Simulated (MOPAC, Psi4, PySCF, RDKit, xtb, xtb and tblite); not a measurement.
Two geometries of SMILES O(CCC(C)C)[SiH3] (C5H14OSi), relaxed at GFN2-xTB with one dihedral held; other torsions can differ between them too.

Structure A

```
21

C     -4.4207     2.0284    -0.4037
C     -3.2655     1.1430     0.0585
C     -2.4399     1.8581     1.1252
C     -2.3980     0.7554    -1.1436
C     -1.2622    -0.2254    -0.8102
O     -1.5562    -1.0855     0.2488
Si    -2.3941    -2.4701     0.2528
H     -4.0418     2.9496    -0.8423
H     -5.0265     1.5178    -1.1493
H     -5.0597     2.2873     0.4372
H     -3.6791     0.2306     0.4966
H     -1.9680     2.7469     0.7100
H     -3.0750     2.1621     1.9544
H     -1.6677     1.1990     1.5113
H     -3.0490     0.2913    -1.8899
H     -1.9605     1.6488    -1.5913
H     -0.9989    -0.7984    -1.7066
H     -0.3735     0.3372    -0.4984
H     -3.7885    -2.2984    -0.1730
H     -2.2672    -2.8071     1.6606
H     -1.7855    -3.4521    -0.6510
```

Structure B

```
21

C      0.4258    -3.5787    -1.2392
C      0.2212    -2.2014    -0.6100
C      0.1564    -2.3267     0.9106
C     -1.0465    -1.5567    -1.1782
C     -1.2451    -0.1057    -0.7471
O     -2.1993     0.5514    -1.5269
Si    -3.7727     0.2463    -1.7431
H     -0.4102    -4.2321    -0.9990
H      0.5012    -3.5011    -2.3212
H      1.3378    -4.0374    -0.8644
H      1.0771    -1.5691    -0.8719
H     -0.7152    -2.9070     1.2056
H      1.0449    -2.8307     1.2844
H      0.0979    -1.3492     1.3817
H     -0.9941    -1.5662    -2.2695
H     -1.9232    -2.1375    -0.8827
H     -1.5437    -0.0549     0.3065
H     -0.3077     0.4502    -0.8691
H     -4.0090    -1.0246    -2.4372
H     -4.1220     1.4030    -2.5503
H     -4.4880     0.1878    -0.4631
```

Which is lower in energy at the level B3LYP-D3(BJ)/def2-SVP // GFN2-xTB in Psi4, and by how much?

B is lower, by 1.65 kJ/mol (dihedral C2–C4–C5–O6: 30° in A, 165° in B).

E(B) − E(A) in kJ/mol at the other levels, on the same two geometries: GFN2-xTB (xtb and tblite) -5.43; MMFF94 // GFN2-xTB (RDKit) -7.35; B3LYP/def2-SVP // GFN2-xTB (Psi4) -5.32; PBE/def2-SVP // GFN2-xTB (Psi4) -4.30; PBE-D3(BJ)/def2-SVP // GFN2-xTB (Psi4) -2.09; UFF // GFN2-xTB (RDKit) -2.81; PM3, restricted, heats of formation // GFN2-xTB (MOPAC) -9.43; PM7, restricted, heats of formation // GFN2-xTB (MOPAC) -9.55; GFN1-xTB // GFN2-xTB (xtb) -6.26; restricted B3LYP/6-31G*, spherical d, density fitting // GFN2-xTB (PySCF) -7.13; restricted MP2 (frozen core)/6-31G*, spherical d // GFN2-xTB (PySCF) -3.12; restricted LDA (SVWN5)/6-31G*, spherical d, density fitting // GFN2-xTB (PySCF) -3.04; restricted Hartree-Fock/6-31G*, spherical d, density fitting // GFN2-xTB (PySCF) -7.66.
